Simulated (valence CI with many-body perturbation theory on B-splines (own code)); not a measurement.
Ladder of approximations for Fr⁵⁺

Calculated by relativistic CI+MBPT: four valence electrons over a frozen Dirac-Fock core [Xe] 4f14 5d10, radial functions for each j: 11 s, 11 p, 9 d, 7 f, 5 g, 2 h, 1 i, with the one-electron correlation potential Σ1, the two-electron term Σ2, the three-electron term Σ3, Breit, model QED; selected CI, second order for the rest, scaled by the run's own slope (own B-spline code, finite nucleus).

With an open or low-lying f shell, different configurations can be misplaced against each other by up to about 5,000 cm⁻¹. No measured spectrum was set against this ion. As an estimate, levels hold to about 250 cm⁻¹ or 0.2 % of their energy and the worst to 1 %, as in measured heavy ions of charge 2 to 7; those with d or f electrons hold less well. Core correlation moves these levels by up to 16000 cm⁻¹, and in measured spectra 5 to 20 % of such shifts remained as error; rates that hang on mixing are uncertain with them. The list stops below the first excitations out of the core.

Each rung adds one term. CI alone is the Dirac-Coulomb CI over the frozen core; QED comes last and gives the full result, which names the levels. Energies are above (6s^2 6p1/2^2) J=0 on the same rung, in eV.

Levels are named by their leading jj configuration (3d3/2^4 stands for four electrons in 3d with j = 3/2), which in mixed levels can hold well under half, so a name can repeat and another be missing. Letters in brackets count levels of one name in rising energy.

| Level | CI alone |
| --- | --- |
| (6s^2 6p1/2 6p3/2) J=1 | 5.015 |
| (6s^2 6p1/2 6p3/2) J=2 | 5.760 |
| (6s^2 6p3/2^2) J=2 | 11.426 |
| (6s^2 6p3/2^2) J=0 | 13.394 |
| (6s 6p1/2^2 6p3/2) J=2 | 18.045 |
| (6s 6p1/2^2 6p3/2) J=1 | 20.655 |
| (6s 6p1/2 6p3/2^2) J=2 [a] | 22.543 |
| (6s^2 6p1/2 6d3/2) J=2 | 23.231 |
| (5f5/2 6s^2 6p1/2) J=3 | 24.824 |
| (6s 6p1/2 6p3/2^2) J=3 | 23.839 |
| (5f7/2 6s^2 6p1/2) J=3 | 25.509 |
| (5f7/2 6s^2 6p1/2) J=4 | 25.712 |
| (5f5/2 6s^2 6p1/2) J=2 | 25.906 |
| (6s^2 6p1/2 6d3/2) J=1 | 25.970 |
| (6s^2 6p1/2 6d5/2) J=2 | 25.985 |
| (6s^2 6p1/2 6d5/2) J=3 | 25.913 |

Q: What do these energies become with core correlation, Breit and QED?

A: (6s^2 6p1/2 6p3/2) J=1 5.339 (+0.3234); (6s^2 6p1/2 6p3/2) J=2 6.066 (+0.3055); (6s^2 6p3/2^2) J=2 12.043 (+0.6174); (6s^2 6p3/2^2) J=0 13.916 (+0.5223); (6s 6p1/2^2 6p3/2) J=2 19.109 (+1.064); (6s 6p1/2^2 6p3/2) J=1 21.436 (+0.7809); (6s 6p1/2 6p3/2^2) J=2 [a] 23.884 (+1.341); (6s^2 6p1/2 6d3/2) J=2 24.351 (+1.120); (5f5/2 6s^2 6p1/2) J=3 24.441 (-0.3825); (6s 6p1/2 6p3/2^2) J=3 25.086 (+1.247); (5f7/2 6s^2 6p1/2) J=3 25.173 (-0.3351); (5f7/2 6s^2 6p1/2) J=4 25.412 (-0.2998); (5f5/2 6s^2 6p1/2) J=2 25.497 (-0.4086); (6s^2 6p1/2 6d3/2) J=1 26.403 (+0.4335); (6s^2 6p1/2 6d5/2) J=2 26.830 (+0.8456); (6s^2 6p1/2 6d5/2) J=3 26.846 (+0.9333).

Q: How does the ionisation energy move along the ladder, and which term matters most?

A: CI alone 66.901, + Σ1 68.535, + Σ2 68.196, + Σ3 68.199, + Breit 68.104, + QED 68.110 eV. The largest step is Σ1, 1.635 eV. NIST lists 67 ± 2 eV (theoretical).

Timing: the run behind this took 8.2 min on one thread of Intel Xeon at 2.3 GHz. The host was shared with other jobs, which can slow a run.
